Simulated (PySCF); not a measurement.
Calculation: PySCF with PBE0-D3(BJ)/def2-TZVP.

```python
import json, numpy as np
from pyscf import gto, dft
from fastk import lowrank_exchange
atoms = """
O     -1.630250     0.617536     0.252315
C     -0.737317    -0.303676    -0.359928
Si     1.075578     0.088049     0.015931
H     -1.494954     0.587913     1.202667
H     -0.909904    -0.227774    -1.436822
H     -0.973096    -1.341158    -0.083568
H      1.968639    -0.959652    -0.550555
H      1.249483     0.124163     1.496043
H      1.451823     1.414599    -0.536080
"""
def scf(charge, spin, dm0=None):
    mol = gto.M(atom=atoms, basis='def2-tzvp', ecp={}, charge=charge, spin=spin, verbose=4, max_memory=3780)
    mf = dft.KS(mol, xc='pbe0').density_fit(auxbasis="def2-universal-jkfit")
    mf.disp = 'd3bj'
    mf.grids.level = 3
    mf.conv_tol = 1e-8
    mf.max_cycle = 60
    mf.kernel(dm0)
    if not mf.converged:
        mf = mf.newton().run(mf.mo_coeff, mf.mo_occ).undo_soscf()
    return mf
mf = scf(0, 0)
lowrank_exchange(mf)  # same exchange matrices as the stock routine, built faster for response steps
e, occ = np.ravel(mf.mo_energy), np.ravel(mf.mo_occ)
ev = 27.211386245988
occupied, empty = np.sort(e[occ > 0]) * ev, np.sort(e[occ == 0]) * ev
print("highest occupied levels (eV):", np.round(occupied[-6:], 3))
print("lowest empty levels (eV):", np.round(empty[:6], 3))
res = dict(converged=bool(mf.converged), energy=mf.e_tot, dispersion=float(mf.get_dispersion()) if mf.do_disp() else 0.0, nlc=bool(mf.do_nlc()), nao=mf.mol.nao, cycles=mf.cycles,
           occupied=occupied[-8:].tolist(), empty=empty[:8].tolist(), dipole=mf.dip_moment().tolist(), s2=float(mf.spin_square()[0]),
           mulliken=mf.mulliken_pop(verbose=3)[1].tolist(), meta_lowdin=mf.mulliken_meta(verbose=3)[1].tolist())
mf.grids = dft.gen_grid.Grids(mf.mol).set(level=1).build()  # coarser grid for the response steps
for singlet, n in ((True, 6), (False, 3)):
    td = mf.TDA(); td.singlet = singlet; td.nstates = n; td.conv_tol = 1e-4; td.kernel(); td.analyze(verbose=3)
    res["singlets" if singlet else "triplets"] = dict(e=(td.e * ev).tolist(), converged=np.ravel(td.converged).tolist(), f=td.oscillator_strength().tolist() if singlet else None)
dm = mf.make_rdm1()
res["vertical"] = []
for charge, spin in [(1, 1)]:
    ion = scf(charge, spin, np.array([dm / 2, dm / 2]) if dm.ndim == 2 else dm.sum(0))
    res["vertical"].append(dict(charge=charge, spin=spin, energy=ion.e_tot, converged=bool(ion.converged), s2=float(ion.spin_square()[0]), homo=float(np.ravel(ion.mo_energy)[np.ravel(ion.mo_occ) > 0].max() * ev)))
json.dump(res, open("result.json", "w"))
```

Output (fastk is a local helper that only speeds up exchange builds; the second block of atomic charges is the meta-Löwdin one):

```
nuclear repulsion = 112.103168687035
number of shells = 59
number of NR pGTOs = 203
number of NR cGTOs = 135
basis = def2-tzvp
ecp = {}

******** <class 'pyscf.df.df_jk.DFRKS'> ********
method = DFRKS
initial guess = minao
damping factor = 0
level_shift factor = 0
DIIS = <class 'pyscf.scf.diis.CDIIS'>
diis_start_cycle = 1
diis_space = 8
diis_damp = 0
SCF conv_tol = 1e-08
SCF conv_tol_grad = None
SCF max_cycles = 60
direct_scf = False
XC library pyscf.dft.libxc version 7.1.2
    S. Lehtola, C. Steigemann, M. J. T. Oliveira, and M. A. L. Marques,  SoftwareX 7, 1–5 (2018)
XC functionals = pbe0
    C. Adamo and V. Barone,  J. Chem. Phys. 110, 6158 (1999)
    M. Ernzerhof and G. E. Scuseria,  J. Chem. Phys. 110, 5029 (1999)
radial grids:
    Treutler-Ahlrichs [JCP 102, 346 (1995); DOI:10.1063/1.469408] (M4) radial grids

becke partition: Becke, JCP 88, 2547 (1988); DOI:10.1063/1.454033
grids dens level: 3
symmetrized grids: False
small_rho_cutoff = 0
Initial guess from minao.
tot grids = 106232
******** <class 'pyscf.df.df.DF'> ********
auxbasis = def2-universal-jkfit
Calc dispersion correction with DFTD3.
Parameters: xc=pbe0, version=d3bj, atm=False
init E= -406.187098417174
  HOMO = -0.325526403328223  LUMO = -0.0248541688200091  gap/eV = 8.18171
cycle= 1 E= -406.14829781817  delta_E= 0.0388  |g|= 0.594  |ddm|=    2
  HOMO = -0.159918298839898  LUMO = 0.0200725296841498  gap/eV = 4.89780
cycle= 2 E= -406.056872121468  delta_E= 0.0914  |g|= 0.923  |ddm|= 1.09
  HOMO = -0.279138871122463  LUMO = 0.015793122603082  gap/eV = 8.02551
cycle= 3 E= -406.212212609638  delta_E= -0.155  |g|= 0.0546  |ddm|= 0.736
  HOMO = -0.279666318448854  LUMO = 0.0151262658158417  gap/eV = 8.02171
cycle= 4 E= -406.212705914284  delta_E= -0.000493  |g|= 0.0213  |ddm|= 0.0387
  HOMO = -0.277728120078415  LUMO = 0.0157494795242777  gap/eV = 7.98593
cycle= 5 E= -406.212804302501  delta_E= -9.84e-05  |g|= 0.00701  |ddm|= 0.0176
  HOMO = -0.27855395467224  LUMO = 0.0156124243333543  gap/eV = 8.00467
cycle= 6 E= -406.21281598128  delta_E= -1.17e-05  |g|= 0.000693  |ddm|= 0.00521
  HOMO = -0.278544357441476  LUMO = 0.0156511813356174  gap/eV = 8.00547
cycle= 7 E= -406.212816106864  delta_E= -1.26e-07  |g|= 0.000151  |ddm|= 0.00066
  HOMO = -0.278552408193185  LUMO = 0.0156447793448983  gap/eV = 8.00551
cycle= 8 E= -406.21281611395  delta_E= -7.09e-09  |g|= 2.29e-05  |ddm|= 0.000168
  HOMO = -0.278545652147926  LUMO = 0.0156466634333862  gap/eV = 8.00538
Extra cycle  E= -406.212816113973  delta_E= -2.31e-11  |g|= 2.49e-05  |ddm|= 3.54e-05
converged SCF energy = -406.212816113973
highest occupied levels (eV): [-12.377 -11.537  -9.819  -9.75   -9.267  -7.58 ]
lowest empty levels (eV): [0.426 0.974 1.443 1.755 2.267 2.686]
Calc dispersion correction with DFTD3.
Parameters: xc=pbe0, version=d3bj, atm=False
Dipole moment(X, Y, Z, Debye):  0.45169, -0.96687,  0.61958
 ** Mulliken atomic charges  **
charge of    0O =     -0.43850
charge of    1C =     -0.16473
charge of    2Si =      0.12191
charge of    3H =      0.31099
charge of    4H =      0.12776
charge of    5H =      0.11415
charge of    6H =     -0.02651
charge of    7H =     -0.02989
charge of    8H =     -0.01517
 ** Mulliken atomic charges  **
charge of    0O =     -0.53252
charge of    1C =     -0.22873
charge of    2Si =      0.45414
charge of    3H =      0.33880
charge of    4H =      0.13393
charge of    5H =      0.10752
charge of    6H =     -0.08989
charge of    7H =     -0.09768
charge of    8H =     -0.08556
tot grids = 31608

******** <class 'pyscf.tdscf.rks.TDA'> for <class 'pyscf.df.df_jk.DFRKS'> ********
nstates = 6 singlet
deg_eia_thresh = 1.000e-03
wfnsym = None
conv_tol = 0.0001
eigh lindep = 1e-12
eigh level_shift = 0
eigh max_cycle = 100

Excitation energies (eV)
[6.55042262 7.24429419 7.73300277 8.08952391 8.3181958  8.56444112]

** Singlet excitation energies and oscillator strengths **
Excited State   1:      6.55042 eV    189.28 nm  f=0.0088
Excited State   2:      7.24429 eV    171.15 nm  f=0.0633
Excited State   3:      7.73300 eV    160.33 nm  f=0.0014
Excited State   4:      8.08952 eV    153.27 nm  f=0.0747
Excited State   5:      8.31820 eV    149.05 nm  f=0.0148
Excited State   6:      8.56444 eV    144.77 nm  f=0.0233

******** <class 'pyscf.tdscf.rks.TDA'> for <class 'pyscf.df.df_jk.DFRKS'> ********
nstates = 3 triplet
deg_eia_thresh = 1.000e-03
wfnsym = None
conv_tol = 0.0001
eigh lindep = 1e-12
eigh level_shift = 0
eigh max_cycle = 100

Excitation energies (eV)
[6.11126067 6.67965264 7.4722155 ]

** Triplet excitation energies and oscillator strengths **
Excited State   1:      6.11126 eV    202.88 nm  f=0.0000
Excited State   2:      6.67965 eV    185.61 nm  f=0.0000
Excited State   3:      7.47222 eV    165.93 nm  f=0.0000

nuclear repulsion = 112.103168687035
number of shells = 59
number of NR pGTOs = 203
number of NR cGTOs = 135
basis = def2-tzvp
ecp = {}

******** <class 'pyscf.df.df_jk.DFUKS'> ********
method = DFUKS
initial guess = minao
damping factor = 0
level_shift factor = 0
DIIS = <class 'pyscf.scf.diis.CDIIS'>
diis_start_cycle = 1
diis_space = 8
diis_damp = 0
SCF conv_tol = 1e-08
SCF conv_tol_grad = None
SCF max_cycles = 60
direct_scf = False
number electrons alpha = 17  beta = 16
XC library pyscf.dft.libxc version 7.1.2
    S. Lehtola, C. Steigemann, M. J. T. Oliveira, and M. A. L. Marques,  SoftwareX 7, 1–5 (2018)
XC functionals = pbe0
    C. Adamo and V. Barone,  J. Chem. Phys. 110, 6158 (1999)
    M. Ernzerhof and G. E. Scuseria,  J. Chem. Phys. 110, 5029 (1999)
radial grids:
    Treutler-Ahlrichs [JCP 102, 346 (1995); DOI:10.1063/1.469408] (M4) radial grids

becke partition: Becke, JCP 88, 2547 (1988); DOI:10.1063/1.454033
grids dens level: 3
symmetrized grids: False
small_rho_cutoff = 0
tot grids = 106232
******** <class 'pyscf.df.df.DF'> ********
auxbasis = def2-universal-jkfit
Calc dispersion correction with DFTD3.
Parameters: xc=pbe0, version=d3bj, atm=False
init E= -406.212816113972
  alpha nocc = 17  HOMO = -0.278553872580936  LUMO = 0.0156448073204735
  beta  nocc = 16  HOMO = -0.340578055243787  LUMO = -0.278553872580929

WARN: HOMO -0.278553872580936 >= LUMO -0.278553872580929

cycle= 1 E= -405.78401381261  delta_E= 0.429  |g|= 0.346  |ddm|= 0.568
  alpha nocc = 17  HOMO = -0.566096038288933  LUMO = -0.261507043188828
  beta  nocc = 16  HOMO = -0.563625300982716  LUMO = -0.561139566591092
  HOMO = -0.563625300983  LUMO = -0.561139566591  gap/eV = 0.06764
cycle= 2 E= -405.609888125864  delta_E= 0.174  |g|= 0.708  |ddm|= 0.702
  alpha nocc = 17  HOMO = -0.587581528015714  LUMO = -0.205851986181216
  beta  nocc = 16  HOMO = -0.573120981444485  LUMO = -0.480500947143817
  HOMO = -0.573120981444  LUMO = -0.480500947144  gap/eV = 2.52032
cycle= 3 E= -405.841804808565  delta_E= -0.232  |g|= 0.101  |ddm|= 0.506
  alpha nocc = 17  HOMO = -0.562443531293104  LUMO = -0.194260665660125
  beta  nocc = 16  HOMO = -0.54915888566247  LUMO = -0.457917693266566
  HOMO = -0.549158885662  LUMO = -0.457917693267  gap/eV = 2.48280
cycle= 4 E= -405.846319154084  delta_E= -0.00451  |g|= 0.0487  |ddm|= 0.0926
  alpha nocc = 17  HOMO = -0.555736723233953  LUMO = -0.195912994984066
  beta  nocc = 16  HOMO = -0.549331195629401  LUMO = -0.454129240562544
  HOMO = -0.549331195629  LUMO = -0.454129240563  gap/eV = 2.59058
cycle= 5 E= -405.847517146305  delta_E= -0.0012  |g|= 0.0187  |ddm|= 0.0409
  alpha nocc = 17  HOMO = -0.558606691344806  LUMO = -0.195929273175126
  beta  nocc = 16  HOMO = -0.554436714566292  LUMO = -0.451663906641997
  HOMO = -0.554436714566  LUMO = -0.451663906642  gap/eV = 2.79659
cycle= 6 E= -405.847759774048  delta_E= -0.000243  |g|= 0.00501  |ddm|= 0.0181
  alpha nocc = 17  HOMO = -0.558499971320119  LUMO = -0.196181792780409
  beta  nocc = 16  HOMO = -0.555034408512345  LUMO = -0.45149660998343
  HOMO = -0.555034408512  LUMO = -0.451496609983  gap/eV = 2.81741
cycle= 7 E= -405.847813020806  delta_E= -5.32e-05  |g|= 0.00208  |ddm|= 0.0102
  alpha nocc = 17  HOMO = -0.557898336685157  LUMO = -0.196325830775743
  beta  nocc = 16  HOMO = -0.554846247192591  LUMO = -0.451531358446516
  HOMO = -0.554846247193  LUMO = -0.451531358447  gap/eV = 2.81134
cycle= 8 E= -405.847833697017  delta_E= -2.07e-05  |g|= 0.000913  |ddm|= 0.00778
  alpha nocc = 17  HOMO = -0.557731799870946  LUMO = -0.1963090365825
  beta  nocc = 16  HOMO = -0.554863053680986  LUMO = -0.451543505205223
  HOMO = -0.554863053681  LUMO = -0.451543505205  gap/eV = 2.81147
cycle= 9 E= -405.847839430606  delta_E= -5.73e-06  |g|= 0.000538  |ddm|= 0.00534
  alpha nocc = 17  HOMO = -0.557736864082222  LUMO = -0.19628639516339
  beta  nocc = 16  HOMO = -0.554899965266106  LUMO = -0.45152925968754
  HOMO = -0.554899965266  LUMO = -0.451529259688  gap/eV = 2.81286
cycle= 10 E= -405.847840045694  delta_E= -6.15e-07  |g|= 0.000142  |ddm|= 0.00175
  alpha nocc = 17  HOMO = -0.557760948431824  LUMO = -0.1962766314201
  beta  nocc = 16  HOMO = -0.554909017379103  LUMO = -0.451533384318601
  HOMO = -0.554909017379  LUMO = -0.451533384319  gap/eV = 2.81299
cycle= 11 E= -405.847840094553  delta_E= -4.89e-08  |g|= 8.89e-05  |ddm|= 0.00042
  alpha nocc = 17  HOMO = -0.557762407510598  LUMO = -0.19627177510899
  beta  nocc = 16  HOMO = -0.554908517407393  LUMO = -0.451531635208468
  HOMO = -0.554908517407  LUMO = -0.451531635208  gap/eV = 2.81303
cycle= 12 E= -405.847840106894  delta_E= -1.23e-08  |g|= 4.44e-05  |ddm|= 0.000172
  alpha nocc = 17  HOMO = -0.557775679004636  LUMO = -0.196268855492521
  beta  nocc = 16  HOMO = -0.554918107965265  LUMO = -0.45153063079632
  HOMO = -0.554918107965  LUMO = -0.451530630796  gap/eV = 2.81332
cycle= 13 E= -405.847840110299  delta_E= -3.4e-09  |g|= 1.29e-05  |ddm|= 0.000118
  alpha nocc = 17  HOMO = -0.557773137157563  LUMO = -0.196267893330651
  beta  nocc = 16  HOMO = -0.554916413034268  LUMO = -0.451529615837089
  HOMO = -0.554916413034  LUMO = -0.451529615837  gap/eV = 2.81330
Extra cycle  E= -405.847840110396  delta_E= -9.69e-11  |g|= 1.68e-05  |ddm|= 2.11e-05
converged SCF energy = -405.847840110396  <S^2> = 0.7548778  2S+1 = 2.0048719
```

Cost: roughly 2.0 core-minutes.
